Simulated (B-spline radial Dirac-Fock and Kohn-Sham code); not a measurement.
# Electron momentum distribution of Md⁸³⁺: Compton profiles

System: Md⁸³⁺, configuration [Ne] 3s2 3p6.

These are calculated numbers from a B-spline atomic structure program; the model is the impulse approximation on relativistic Hartree-Fock (Dirac-Fock) wave functions, averaged over the configuration. pz is in atomic units of momentum; subshell profiles are per electron, for a selection of subshells; open shells are spread over both j values by their weights.

```csv
pz,J total,J 1s1/2,J 3s1/2,J 3p1/2,J 3p3/2
0,0.4043,0.00635,0.0467,0.0273,0.0307
1,0.4032,0.00635,0.0462,0.0273,0.0307
1.2,0.4027,0.00635,0.0460,0.0273,0.0307
1.4,0.4021,0.00635,0.0457,0.0273,0.0307
1.6,0.4014,0.00635,0.0454,0.0273,0.0306
1.8,0.4006,0.00635,0.0451,0.0273,0.0306
2,0.3998,0.00635,0.0447,0.0273,0.0306
2.5,0.3972,0.00634,0.0436,0.0273,0.0306
3,0.3941,0.00634,0.0423,0.0272,0.0306
4,0.3862,0.00633,0.0392,0.0271,0.0304
5,0.3760,0.00632,0.0356,0.0269,0.0300
7,0.3492,0.00629,0.0275,0.0260,0.0284
10,0.2973,0.00622,0.0163,0.0230,0.0238
15,0.2060,0.00606,0.00606,0.0150,0.0131
20,0.1410,0.00585,0.00409,0.00740,0.00528
30,0.08239,0.00531,0.00329,0.00151,0.00166
40,0.05331,0.00467,0.00132,0.00112,0.00153
60,0.02226,0.00337,0.000159,0.000747,0.000596
100,0.005989,0.00156,0.000109,0.000143,5.48e-05
```

J(0) = 0.4043. The 3p3/2 subshell gives the largest part, 30 %.

Mean momentum ⟨p⟩ by subshell (a.u.): 1s1/2 135, 2s1/2 48.4, 2p1/2 62.0, 2p3/2 46.7, 3s1/2 25.2, 3p1/2 29.6, 3p3/2 25.2.
